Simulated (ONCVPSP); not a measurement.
# What one change does to a pseudopotential (Es (Z = 99), ONCV)

* Element: Es (Z = 99)
* Generator: ONCVPSP 4.0.1
* Type: optimised norm-conserving Vanderbilt (ONCV)
* Functional: PBE
* Relativity: scalar-relativistic
* Frozen core: [Xe] 4f14 5d10
* Valence charge: 21
* Reference configuration: 5f11 6s2 6p6 7s1 7p1
* Partial waves: 6s+7s: rc 2.45 bohr, ncon 3, nbas 8, qcut 4.8 1/bohr, 2 projectors; 6p+7p: rc 2.30 bohr, ncon 4, nbas 8, qcut 4.6 1/bohr, 2 projectors; d scattering state at 0.07 Ha: rc 2.40 bohr, ncon 4, nbas 9, qcut 4.1 1/bohr, 2 projectors, debl 2.2 Ha; 5f: rc 1.60 bohr, ncon 3, nbas 8, qcut 12.8 1/bohr, 2 projectors, debl 3.2 Ha
* Local potential: polynomial inside 1.00 bohr (lpopt 5, dvloc0 3 Ha)
* Core correction: Teter function, fcfact 2.25, rcfact 1.25

In the d channel the program set the typed energies aside and used 0.050, 2.250 Ha.

All-electron outer shells of the reference configuration (PBE, scalar-relativistic, ld1.x):

```json
{"shell": "5d", "level (eV)": "-133.33", "outermost node (bohr)": "0.38", "outermost maximum (bohr)": "0.69"}
{"shell": "6s", "level (eV)": "-60.08", "outermost node (bohr)": "0.67", "outermost maximum (bohr)": "1.17"}
{"shell": "6p", "level (eV)": "-26.43", "outermost node (bohr)": "0.77", "outermost maximum (bohr)": "1.43"}
{"shell": "5f", "level (eV)": "-6.41", "outermost node (bohr)": "0.38", "outermost maximum (bohr)": "0.84"}
{"shell": "7s", "level (eV)": "-5.14", "outermost node (bohr)": "1.53", "outermost maximum (bohr)": "3.13"}
{"shell": "7p", "level (eV)": "-1.65", "outermost node (bohr)": "2.01", "outermost maximum (bohr)": "4.85"}
```

Change: all radii but the core radius scaled by about 1.31 (s 3.20, p 3.00, d 3.14, f 2.10 bohr); local potential polynomial inside 1.30 bohr (lpopt 5, dvloc0 3 Ha). In the d channel the program set the typed energies aside and used -0.069, 2.131 Ha.

Cutoffs: the cutoffs (Ha) at which the residual kinetic energy of the hardest occupied pseudo-wave falls to 1 and 0.1 mHa per electron; they do not see the model core or the augmentation charge, which bear on the density cutoff. Errors are all-electron minus pseudo energies relative to the spin-unpolarised reference configuration.

Task: What does the change do?

Result: The potential gets softer (55 Ha and 63 Ha → 43 Ha and 49 Ha); the bound ghosts move from p, s to s; of the 4 tests that both files solve, the error grows in 1 and shrinks in 0 by more than 15 % and 0.3 meV (median size 2.3 → 2.6 meV). A larger radius leaves more room for a smooth pseudo-wave, so fewer plane waves are needed.

| quantity | base | changed |
| --- | --- | --- |
| cutoff, loose | 55 Ha | 43 Ha |
| cutoff, tight | 63 Ha | 49 Ha |
| loose cutoff by channel | s 4.5 Ha, p 6.1 Ha, f 55 Ha | s 5.2 Ha, p 6.6 Ha, f 43 Ha |
| bound ghosts | s, p | s |
| GHOST(+) flags under 300 eV | d at 90.3 eV | p at 71.4 eV, d at 225.4 eV |
| error for 5f11 6s2 6p6 7s2 7p0, meV [ΔE -3.32 eV] | +2.4 | +3.1 |
| error for 5f11 6s2 6p6 7s1 7p0, meV [ΔE 3.34 eV] | -2.3 | -2.1 |
| error for 5f11 6s2 6p6 7s0 7p0, meV [ΔE 15.82 eV] | -10 | -11 |
| error for 5f11 6s2 6p6 7s1.5 7p0, meV [ΔE -0.67 eV] | +0.5 | +0.6 |
| rms error of d²Exc/dni dnj with the model core, mHa | 2.13 | 2.18 |

 A true bound ghost makes a file unfit for plane-wave use even where its test errors are small: the radial tests pick states by their node count and pass the ghost by.

Cost: of two timed runs behind this, the shorter took 8.7 s of wall time and the longer 9.4 s, on one thread (processor not recorded).
